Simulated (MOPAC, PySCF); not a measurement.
Ligands exchanged one at a time, B N(CH3)2-H. Gas-phase values, no solvent. One relaxed conformer stands for each flexible species; it need not be the lowest. Strings in code marks are SMILES.

Quantity: vertical ionisation energy (energy after one electron is removed minus that of the parent at the parent's geometry), in eV.

Level 1: PBE0-D4/def2-TZVP // PBE0-D4/def2-SVP (PySCF)
Level 2: minus the HOMO energy of PBE0-D4/def2-TZVP // PBE0-D4/def2-SVP (PySCF)
Level 3: minus the HOMO energy of PM7 // PBE0-D4/def2-SVP (MOPAC)
Level 4: minus the HOMO energy of SVWN5/6-31G* // PBE0-D4/def2-SVP (PySCF)

| species | level 1 | level 2 | level 3 | level 4 |
|---|---|---|---|---|
| `BN(C)C` (H–B–N–C torsion 0°) | 9.52 | 7.43 | 9.67 | 6.06 |
| `B` | 12.98 | 9.88 | 11.96 | 8.24 |
